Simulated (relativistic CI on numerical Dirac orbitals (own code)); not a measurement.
**Line list: Electric-dipole lines, Pa⁵³⁺**

These numbers are calculated, not measured: Dirac-Coulomb-Breit CI, separate exchange-only KLI orbitals for each configuration, model QED (radiative potential, 1s self-energy scaled to tabulated hydrogen-like ionisation energies), unscaled Slater integrals (own radial code, finite nucleus).

Configuration list (outside the closed core [Ar] 3d10): 4s2 4p6 4d2, 4s2 4p6 4d 4f, 4s2 4p5 4d3, 4s2 4p5 4d2 4f, 4s 4p6 4d3, 4s 4p6 4d2 4f, 4s2 4p6 4f 5s, 4s2 4p6 4d 5s, 4s2 4p6 4d 5p, 4s2 4p6 4f2, 4s2 4p5 4f3, 4s 4p6 4f3, 4s2 4p6 4f 5p, 4s2 4p5 4f2 5p, 4s 4p6 4f2 5p. Double excitations out of closed p, d and f shells are left out; levels of such configurations are missing from the list, as are those of other unlisted configurations, and high levels can miss mixing partners.

```tsv
λ vac (nm)	Lower	Upper	A (s⁻¹)	E lower (eV)	E upper (eV)
2.2778	4s2 4p6 4d2 3F_2 [1]	4s2 4p5 4d3 3D°_1 [111]	9.92e+12	0.000	544.323
2.2853	4s2 4p6 4d2 3F_3 [3]	4s2 4p5 4d3 1G°_4 [169]	2.55e+12	54.574	597.105
2.2869	4s2 4p6 4d2 3F_3 [3]	4s2 4p5 4d3 3D°_2 [168]	3.47e+12	54.574	596.725
2.3021	4s2 4p6 4d2 3P_2 [4]	4s2 4p5 4d3 3S°_1 [173]	9.08e+12	59.964	598.542
2.3046	4s2 4p6 4d2 3P_2 [4]	4s2 4p5 4d3 1F°_3 [172]	2.66e+12	59.964	597.957
2.3141	4s2 4p6 4d2 1G_4 [6]	4s2 4p5 4d3 1F°_3 [172]	6.87e+12	62.173	597.957
2.3141	4s2 4p6 4d2 3F_3 [3]	4s2 4p5 4d3 3F°_3 [160]	3.12e+12	54.574	590.353
2.3178	4s2 4p6 4d2 1G_4 [6]	4s2 4p5 4d3 1G°_4 [169]	9.88e+12	62.173	597.105
2.3188	4s2 4p6 4d2 3P_1 [5]	4s2 4p5 4d3 3D°_2 [168]	6.42e+12	62.023	596.725
2.3310	4s2 4p6 4d2 3P_0 [2]	4s2 4p5 4d3 3D°_1 [111]	4.42e+12	12.438	544.323
2.3333	4s2 4p6 4d2 3F_3 [3]	4s2 4p5 4d3 3D°_2 [154]	5.59e+12	54.574	585.936
2.3376	4s2 4p6 4d2 3P_2 [4]	4s2 4p5 4d3 3F°_3 [160]	2.79e+12	59.964	590.353
2.3878	4s2 4p6 4d2 3F_2 [1]	4s2 4p5 4d3 3F°_2 [102]	6.49e+12	0.000	519.242
2.4270	4s2 4p6 4d2 3F_3 [3]	4s2 4p5 4d3 3H°_4 [136]	1.96e+12	54.574	565.423
2.4480	4s2 4p6 4d2 3F_3 [3]	4s2 4p5 4d3 5G°_3 [124]	1.67e+12	54.574	561.048
2.4573	4s2 4p6 4d2 1G_4 [6]	4s2 4p5 4d3 3I°_5 [138]	2.24e+12	62.173	566.720
3.4836	4s2 4p6 4d2 3F_2 [1]	4s2 4p6 4d 4f 3G°_3 [62]	4.56e+12	0.000	355.911
3.5483	4s2 4p6 4d2 3F_3 [3]	4s2 4p6 4d 4f 3F°_3 [86]	1.82e+12	54.574	403.991
3.5558	4s2 4p6 4d2 3F_3 [3]	4s2 4p6 4d 4f 3G°_4 [85]	2.23e+12	54.574	403.256
3.5623	4s2 4p6 4d2 3P_0 [2]	4s2 4p6 4d 4f 3D°_1 [66]	2.97e+12	12.438	360.488
3.5791	4s2 4p6 4d2 3P_2 [4]	4s2 4p6 4d 4f 3D°_2 [88]	2.18e+12	59.964	406.375
3.5801	4s2 4p6 4d2 3P_1 [5]	4s2 4p6 4d 4f 3D°_1 [91]	2.52e+12	62.023	408.341
3.6039	4s2 4p6 4d2 3P_2 [4]	4s2 4p6 4d 4f 3F°_3 [86]	1.85e+12	59.964	403.991
3.6148	4s2 4p6 4d2 1G_4 [6]	4s2 4p6 4d 4f 1H°_5 [87]	2.81e+12	62.173	405.166
3.6350	4s2 4p6 4d2 1G_4 [6]	4s2 4p6 4d 4f 3G°_4 [85]	1.50e+12	62.173	403.256
3.6783	4s2 4p6 4d2 3F_2 [1]	4s2 4p6 4d 4f 3F°_2 [45]	2.23e+12	0.000	337.070
3.6853	4s2 4p5 4d3 3F°_3 [13]	4s2 4p5 4d2 4f 3G_4 [139]	1.84e+12	230.429	566.861
3.6927	4s2 4p5 4d3 3F°_3 [13]	4s2 4p5 4d2 4f 3G_3 [137]	1.36e+12	230.429	566.179
3.7065	4s2 4p5 4d3 3D°_2 [10]	4s2 4p5 4d2 4f 3F_3 [119]	1.20e+12	223.657	558.165
3.8701	4s2 4p6 4d2 3F_4 [7]	4s2 4p5 4d3 3D°_3 [99]	1.43e+12	113.535	433.897
3.8923	4s2 4p6 4d2 1G_4 [6]	4s2 4p5 4d3 1F°_3 [77]	1.99e+12	62.173	380.709
3.9033	4s2 4p6 4d2 1D_2 [8]	4s2 4p5 4d3 3D°_1 [100]	1.90e+12	117.901	435.537
3.9120	4s2 4p6 4d2 3F_4 [7]	4s2 4p5 4d3 3F°_4 [98]	2.55e+12	113.535	430.470
3.9217	4s2 4p6 4d2 3P_2 [4]	4s2 4p5 4d3 3D°_2 [76]	8.73e+11	59.964	376.112
3.9236	4s2 4p6 4d2 1D_2 [8]	4s2 4p5 4d3 3D°_3 [99]	1.20e+12	117.901	433.897
3.9403	4s2 4p6 4d2 3P_2 [4]	4s2 4p5 4d3 3S°_1 [75]	1.41e+12	59.964	374.620
3.9421	4s2 4p6 4d2 1S_0 [9]	4s2 4p5 4d3 3D°_1 [101]	1.98e+12	131.297	445.809
3.9435	4s2 4p6 4d2 3F_4 [7]	4s2 4p5 4d3 3D°_3 [96]	8.08e+11	113.535	427.939
3.9539	4s2 4p6 4d2 3F_3 [3]	4s2 4p5 4d3 3D°_2 [73]	1.01e+12	54.574	368.151
3.9707	4s2 4p6 4d2 3F_3 [3]	4s2 4p5 4d3 1F°_3 [72]	7.31e+11	54.574	366.824
3.9790	4s2 4p6 4d2 1D_2 [8]	4s2 4p5 4d3 3P°_2 [97]	1.90e+12	117.901	429.500
3.9990	4s2 4p6 4d2 1D_2 [8]	4s2 4p5 4d3 3D°_3 [96]	7.81e+11	117.901	427.939
4.0220	4s2 4p6 4d2 3F_4 [7]	4s2 4p6 4d 4f 3G°_5 [95]	1.63e+12	113.535	421.797
4.0269	4s2 4p6 4d2 1G_4 [6]	4s2 4p5 4d3 3F°_4 [74]	1.22e+12	62.173	370.066
4.1505	4s2 4p6 4d2 1G_4 [6]	4s2 4p6 4d 4f 3H°_5 [67]	4.15e+11	62.173	360.894
```

Terms are leading LS components. Brackets give the number of a level in order of energy, since labels repeat. The list gives strong lines, with weight on those to low levels, without lines whose two gauges differ by over a factor of 2.5, among the lowest 200 of 1718 levels, so that lines to higher ones, which can be the strongest, are missing. Levels whose partners in the same complex of configurations lie outside the list can be far off, and so can their lines. Rates are taken at the computed energies, electric ones in the length gauge.

At this charge energies of transitions that change n are usually good to better than 1 %, and those within a shell (Δn = 0) to a few per cent.

LS names give the leading component of a level, which can be under half, so a name can repeat, a term be missing and a line seem to break the LS rules.

Run time: the calculation behind this needed 1.4 s on one thread of Arm Neoverse V1. The host was shared, so the time is rough.
